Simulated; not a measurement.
Results of a calculation; reference values are marked as such.
Ac, 89 electrons, occupied as [Rn] 6d1 7s2. Code: a radial shooting solver on a logarithmic mesh with Libxc functionals. Model: Dirac Kohn-Sham, PBE, spin-unpolarised, spherical densities, finite nucleus; open shells fill j = l - 1/2 first; Fermi nuclear charge, rms radius 5.6697 fm.

Radial electron density D(r) = 4 pi r^2 rho(r):

r (bohr),D(r) (e/bohr)
0.003305,79.02
0.003879,91.04
0.004552,103.1
0.005342,114.4
0.006268,124.2
0.007356,131.4
0.008633,135.2
0.01013,135.3
0.01198,131.7
0.01406,126.3
0.0165,121.2
0.01937,119.4
0.02273,123.4
0.02667,134.1
0.0313,149.2
0.03673,163.6
0.0431,170.7
0.05058,166.7
0.05936,153.7
0.06965,140.6
0.08174,137.7
0.09669,148.7
0.1135,162.1
0.1332,161.7
0.1563,141.1
0.1834,113.0
0.2152,98.82
0.2525,105.2
0.2963,115.8
0.3478,109.9
0.4081,85.40
0.4789,58.21
0.562,42.03
0.6595,36.24
0.7802,31.99
0.9156,25.13
1.074,17.56
1.261,12.18
1.48,9.184
1.736,7.145
2.038,5.174
2.391,3.378
2.806,2.109
3.293,1.396
3.864,1.006
4.535,0.7142
5.364,0.4334
6.295,0.2211
7.387,0.09106
8.669,0.02959
10.17,0.007291
11.94,0.001316
14.01,0.0001703

D(r) has 4 maxima, at r = 0.00935, 0.0441, 0.123, 0.308 bohr, and minima at 0.0189, 0.0779, 0.220 bohr, inside which lie 2.05, 10.93, 30.19 electrons.

Run time: the calculation behind this took 0.26 s on one thread (processor not recorded).
